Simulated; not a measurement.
The numbers below are computed, except where a source is named.
Es2+, configuration [Rn] 5f11. Level of theory: Dirac Kohn-Sham, PBEsol, spin-unpolarised, spherical densities, finite nucleus; open shells fill j = l - 1/2 first; Fermi nuclear charge, rms radius 5.85 fm (estimated from 0.836 A^(1/3) + 0.57 fm) (a radial shooting solver on a logarithmic mesh with Libxc functionals).

Normalised radial functions P(r) = r R(r) (large component), r in bohr:

```
   r/bohr * 5f7/2 (the largest magnitude, 0.987, reaches the edge; | marks zero)
 0.001645                             *
 0.002211                             *
 0.002973                             *
 0.003998                             *
 0.005375                             *
 0.007168                             *
 0.009638                             *
  0.01296                             *
  0.01742                             *
  0.02342                             *
  0.03149                             *
    0.042                             |*
  0.05647                             | *
  0.07592                             |  *
   0.1021                             |     *
   0.1372                             |          *
   0.1845                             |             *
   0.2461                             |            *
   0.3309                             |     *
   0.4448                      *      |
    0.598        *                    |
   0.8041  *                          |
    1.072    *                        |
    1.442          *                  |
    1.939                 *           |
    2.606                       *     |
    3.504                          *  |
    4.711                            *|
```

5f7/2: eigenvalue -17.929 eV, 1 radial node at r = 0.381 bohr, <r> = 1.17 bohr, 90 % of the charge inside 1.91 bohr.

Time and hardware: the run behind this took 0.21 s of wall time on one thread (processor not recorded).
